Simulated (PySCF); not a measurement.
Isomers of C3H8OSSi2, mass 147.983 u with the commonest isotopes. The calculation used B3LYP/def2-SVPD in PySCF (dipole) on a GFN2-xTB geometry, gas phase. One conformer each, none proved a minimum here; rigid rotors.

Question: Order these by out-of-plane moment Σ m c² = (Ia + Ib − Ic)/2, smallest first.
A. `[S:1]=[C:2]1[CH2:3][SiH2:4][CH2:5][SiH2:6][O:7]1` with S1–C2–C3–Si4 111°, C2–C3–Si4–C5 53°, C3–Si4–C5–Si6 -6°, Si4–C5–Si6–O7 -30°
B. `[SiH3:1][C@@H:2]1[CH2:3][C:4](=[S:5])[O:6][SiH2:7]1` with Si1–C2–C3–C4 -96°, C2–C3–C4–S5 158°, C3–C4–O6–Si7 6°, C4–O6–Si7–C2 10°
C. `[O:1]=[CH:2][C@H:3]1[SiH2:4][CH2:5][S:6][SiH2:7]1` with O1–C2–C3–Si4 -54°, C2–C3–Si4–C5 159°, C3–Si4–C5–S6 -34°, Si4–C5–S6–Si7 13°, C5–S6–Si7–C3 13°

Answer: C (30.60 u·Å²), A (33.23 u·Å²), B (43.86 u·Å²).

Question: Order these by rotational constant A, largest first.
A. `[S:1]=[C:2]1[CH2:3][SiH2:4][CH2:5][SiH2:6][O:7]1` with S1–C2–C3–Si4 111°, C2–C3–Si4–C5 53°, C3–Si4–C5–Si6 -6°, Si4–C5–Si6–O7 -30°
B. `[O:1]=[CH:2][C@H:3]1[SiH2:4][CH2:5][S:6][SiH2:7]1` with O1–C2–C3–Si4 -54°, C2–C3–Si4–C5 159°, C3–Si4–C5–S6 -34°, Si4–C5–S6–Si7 13°, C5–S6–Si7–C3 13°
C. `[SiH3:1][C@@H:2]1[CH2:3][C:4](=[S:5])[O:6][SiH2:7]1` with Si1–C2–C3–C4 -96°, C2–C3–C4–S5 158°, C3–C4–O6–Si7 6°, C4–O6–Si7–C2 10°

Answer: B (2363 MHz), C (2273 MHz), A (2175 MHz).

```
                     SMILES  point group  Ia (u·Å²)  Ib (u·Å²)  Ic (u·Å²)      κ  μa (D)  μb (D)  μc (D)
       S=C1C[SiH2]C[SiH2]O1           C1     232.31     412.51     578.35  -0.46    4.76    0.71    0.94
   O=C[C@H]1[SiH2]CS[SiH2]1           C1     213.86     417.20     569.86  -0.56    0.65    1.31    2.46
[SiH3][C@@H]1CC(=S)O[SiH2]1           C1     222.35     480.57     615.20  -0.68    4.33    1.11    1.71
```

Cost: 3 timed runs behind this (TDDFT B3LYP/def2-SVPD; inputs of 15 atoms) took 74 to 86 s of wall time each, on one thread of Arm Neoverse N1. The hosts were shared with other jobs.
